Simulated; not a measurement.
The numbers below are computed, except where a source is named.
Species: Cs. Configuration: [Xe] 6s1 (the NIST ground configuration). Level of theory: non-relativistic Kohn-Sham, exchange-only LDA, spin-polarised, spherical densities, point nucleus; open shells are filled with parallel spins first (spin-orbit coupling, left out, can overturn this in heavy ions); relativity is left out, which matters for an element this heavy (a radial shooting solver on a logarithmic mesh with Libxc functionals).

Radial electron density D(r) = 4 pi r^2 rho(r):

r (bohr)  D(r) (e/bohr)   spin D(r)
0.002794          8.472    0.000172
0.003279          11.06    0.000224
0.003848          14.31    0.000289
0.004516          18.32    0.000367
0.005299          23.15    0.000460
0.006219          28.83    0.000565
0.007298          35.29    0.000679
0.008564          42.33    0.000791
0.01005           49.62    0.000889
0.01179           56.63    0.000952
0.01384           62.70    0.000952
0.01624           67.10    0.000861
0.01906           69.25    0.000655
0.02237           68.96    0.000327
0.02625           66.65  -0.0000948
0.0308            63.55   -0.000534
0.03614           61.55   -0.000859
0.04242           62.59   -0.000907
0.04978           67.77   -0.000551
0.05841           76.37    0.000206
0.06855           85.54     0.00114
0.08044           91.19     0.00181
0.0944            90.15     0.00177
0.1108            82.67    0.000920
0.13              73.21   -0.000191
0.1538            67.94   -0.000539
0.1805            70.45    0.000545
0.2118            76.42     0.00231
0.2485            77.34     0.00303
0.2916            67.38     0.00179
0.3422            49.45    0.000107
0.4016            33.29    0.000740
0.4713            26.70     0.00394
0.5531            28.62     0.00595
0.6491            31.36     0.00344
0.7617            28.85   -0.000687
0.8939            21.54    0.000895
1.049             13.83      0.0102
1.231             8.932      0.0189
1.445             6.891      0.0153
1.695             6.007    -0.00141
1.989             4.949     -0.0159
2.334             3.502    -0.00711
2.74              2.089      0.0343
3.215             1.081      0.0981
3.773            0.5409       0.162
4.427            0.3202       0.204
5.195            0.2396       0.212
6.097            0.1885       0.184
7.155            0.1314       0.131
8.396           0.07505      0.0750
9.853           0.03384      0.0338
11.56           0.01173      0.0117
13.57          0.003047     0.00305
15.92         0.0005784    0.000578

D(r) has 4 maxima, at r = 0.0202, 0.0851, 0.233, 0.660 bohr, and minima at 0.0376, 0.158, 0.483 bohr, inside which lie 2.00, 11.38, 28.97 electrons.

The run behind this took 0.27 s of wall time on one thread (processor not recorded).
